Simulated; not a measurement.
Geometry optimisation, DFT PBEsol, scalar-relativistic, plane waves, PAW.

The input (input.yaml):

```yaml
crystal:
  lattice:
    - [10.86, 0.0, 0.0]
    - [0.0, 10.86, 0.0]
    - [0.0, 0.0, 10.86]
  atoms:
    - { symbol: Si, position: [0.5, 0.0, 0.0] }
    - { symbol: Si, position: [0.625, 0.125, 0.125] }
    - { symbol: Si, position: [0.75, 0.25, 0.0] }
    - { symbol: Si, position: [0.875, 0.375, 0.125] }
    - { symbol: Si, position: [0.75, 0.0, 0.25] }
    - { symbol: Si, position: [0.875, 0.125, 0.375] }
    - { symbol: Si, position: [0.0, 0.0, 0.0] }
    - { symbol: Si, position: [0.125, 0.125, 0.125] }
    - { symbol: Si, position: [0.25, 0.25, 0.0] }
    - { symbol: Si, position: [0.375, 0.375, 0.125] }
    - { symbol: Si, position: [0.5, 0.5, 0.0] }
    - { symbol: Si, position: [0.625, 0.625, 0.125] }
    - { symbol: Si, position: [0.75, 0.75, 0.0] }
    - { symbol: Si, position: [0.875, 0.875, 0.125] }
    - { symbol: Si, position: [0.25, 0.0, 0.25] }
    - { symbol: Si, position: [0.375, 0.125, 0.375] }
    - { symbol: Si, position: [0.5, 0.25, 0.25] }
    - { symbol: Si, position: [0.625, 0.375, 0.375] }
    - { symbol: Si, position: [0.75, 0.5, 0.25] }
    - { symbol: Si, position: [0.875, 0.625, 0.375] }
    - { symbol: Si, position: [0.5, 0.0, 0.5] }
    - { symbol: Si, position: [0.625, 0.125, 0.625] }
    - { symbol: Si, position: [0.75, 0.25, 0.5] }
    - { symbol: Si, position: [0.875, 0.375, 0.625] }
    - { symbol: Si, position: [0.75, 0.0, 0.75] }
    - { symbol: Si, position: [0.875, 0.125, 0.875] }
    - { symbol: Si, position: [0.0, 0.5, 0.0] }
    - { symbol: Si, position: [0.125, 0.625, 0.125] }
    - { symbol: Si, position: [0.25, 0.75, 0.0] }
    - { symbol: Si, position: [0.375, 0.875, 0.125] }
    - { symbol: Si, position: [0.0, 0.25, 0.25] }
    - { symbol: Si, position: [0.125, 0.375, 0.375] }
    - { symbol: Si, position: [0.25, 0.5, 0.25] }
    - { symbol: Si, position: [0.375, 0.625, 0.375] }
    - { symbol: Si, position: [0.5, 0.75, 0.25] }
    - { symbol: Si, position: [0.625, 0.875, 0.375] }
    - { symbol: Si, position: [0.0, 0.0, 0.5] }
    - { symbol: Si, position: [0.125, 0.125, 0.625] }
    - { symbol: Si, position: [0.25, 0.25, 0.5] }
    - { symbol: Si, position: [0.375, 0.375, 0.625] }
    - { symbol: Si, position: [0.5, 0.5, 0.5] }
    - { symbol: P, position: [0.625, 0.625, 0.625], spin: 1.0 }
    - { symbol: Si, position: [0.875, 0.875, 0.625] }
    - { symbol: Si, position: [0.25, 0.0, 0.75] }
    - { symbol: Si, position: [0.375, 0.125, 0.875] }
    - { symbol: Si, position: [0.5, 0.25, 0.75] }
    - { symbol: Si, position: [0.625, 0.375, 0.875] }
    - { symbol: Si, position: [0.75, 0.5, 0.75] }
    - { symbol: Si, position: [0.875, 0.625, 0.875] }
    - { symbol: Si, position: [0.0, 0.75, 0.25] }
    - { symbol: Si, position: [0.125, 0.875, 0.375] }
    - { symbol: Si, position: [0.0, 0.5, 0.5] }
    - { symbol: Si, position: [0.125, 0.625, 0.625] }
    - { symbol: Si, position: [0.25, 0.75, 0.5] }
    - { symbol: Si, position: [0.375, 0.875, 0.625] }
    - { symbol: Si, position: [0.0, 0.25, 0.75] }
    - { symbol: Si, position: [0.125, 0.375, 0.875] }
    - { symbol: Si, position: [0.25, 0.5, 0.75] }
    - { symbol: Si, position: [0.375, 0.625, 0.875] }
    - { symbol: Si, position: [0.5, 0.75, 0.75] }
    - { symbol: Si, position: [0.625, 0.875, 0.875] }
    - { symbol: Si, position: [0.0, 0.75, 0.75] }
    - { symbol: Si, position: [0.125, 0.875, 0.875] }
magnetization:
  spin_polarized: true
basis:
  ecutwfc: 420.0
kpoints:
  mp_grid: { grid: [1, 1, 1] }
hamiltonian:
  xc: pbesol
  pseudopotentials: { kind: paw, paw: { folder: soft_1 } }
scf:
  occupations: { method: gaussian, width: 0.05 }
  lower_state_search: "off"
relax:
  f_tol: 0.03
  max_steps: 60
  adjacent_minimum: "off"
output:
  write_density: true
  write_potential: true
  elf: true
  volumetric_format: npy
```

Launched with:

```bash
$ dft run input.yaml --threads 4 --pin off --max-ram 10240MiB --backend cpu --events-out ev --progress --plain --runs-dir out
```

Problem. Where does it end, and by what steps?

Solution. The forces met the threshold. The force dipped under the threshold on the way, but the program's further checks kept it going. Limits of this set-up: coarse k mesh, PAW files made for another functional, a typed lattice constant that wasn't relaxed here. After 4 steps the energy has fallen by 0.208 eV; Si20 moved furthest, 0.14 Å.

| step | energy less start (eV) | largest force component (eV/Å) | accepted |
| --- | --- | --- | --- |
| 0 | 0.0000 | 0.608 | yes |
| 1 | -0.1687 | 0.149 | yes |
| 2 | -0.2002 | 0.083 | yes |
| 3 | -0.2067 | 0.022 | yes |
| 4 | -0.2081 | 0.013 | yes |

```xyz
63
Lattice="10.8600 0.0000 0.0000 0.0000 10.8600 0.0000 0.0000 0.0000 10.8600" Properties=species:S:1:pos:R:3
Si 5.449 -0.022 -0.006
Si 6.799 1.368 1.347
Si 8.153 2.719 -0.004
Si 9.500 4.108 1.376
Si 8.167 0.005 2.710
Si 9.516 1.378 4.059
Si 0.007 0.007 -0.022
Si 1.366 1.366 1.349
Si 2.713 2.713 0.002
Si 4.063 4.063 1.383
Si 5.415 5.415 0.032
Si 6.789 6.789 1.365
Si 8.144 8.144 0.009
Si 9.516 9.516 1.337
Si 2.737 0.007 2.708
Si 4.108 1.339 4.075
Si 5.449 2.721 2.737
Si 6.791 4.103 4.120
Si 8.136 5.485 2.774
Si 9.475 6.918 4.100
Si 5.485 -0.059 5.439
Si 6.789 1.350 6.786
Si 8.144 2.706 5.431
Si 9.455 4.103 6.784
Si 8.136 -0.059 8.090
Si 9.500 1.339 9.467
Si -0.022 5.449 -0.006
Si 1.368 6.799 1.347
Si 2.719 8.153 -0.004
Si 4.108 9.500 1.376
Si 0.007 2.737 2.708
Si 1.339 4.108 4.075
Si 2.721 5.449 2.737
Si 4.103 6.791 4.120
Si 5.485 8.136 2.774
Si 6.918 9.475 4.100
Si 0.005 0.005 5.408
Si 1.368 1.368 6.776
Si 2.719 2.719 5.422
Si 4.058 4.058 6.820
Si 5.443 5.443 5.535
P 6.821 6.821 6.754
Si 9.475 9.475 6.657
Si 2.721 -0.022 8.126
Si 4.063 1.332 9.512
Si 5.415 2.683 8.160
Si 6.755 4.058 9.517
Si 8.040 5.443 8.132
Si 9.455 6.791 9.472
Si 0.005 8.167 2.710
Si 1.378 9.516 4.059
Si -0.059 5.485 5.439
Si 1.350 6.789 6.786
Si 2.706 8.144 5.431
Si 4.103 9.455 6.784
Si -0.022 2.721 8.126
Si 1.332 4.063 9.512
Si 2.683 5.415 8.160
Si 4.058 6.755 9.517
Si 5.443 8.040 8.132
Si 6.791 9.455 9.472
Si -0.059 8.136 8.090
Si 1.339 9.500 9.467
```

Whether the end is a true minimum wasn't checked by a vibrational analysis.

Run time: 60 s on 4 threads of Arm Neoverse V1 (shared host), peak memory 1.7 GiB.
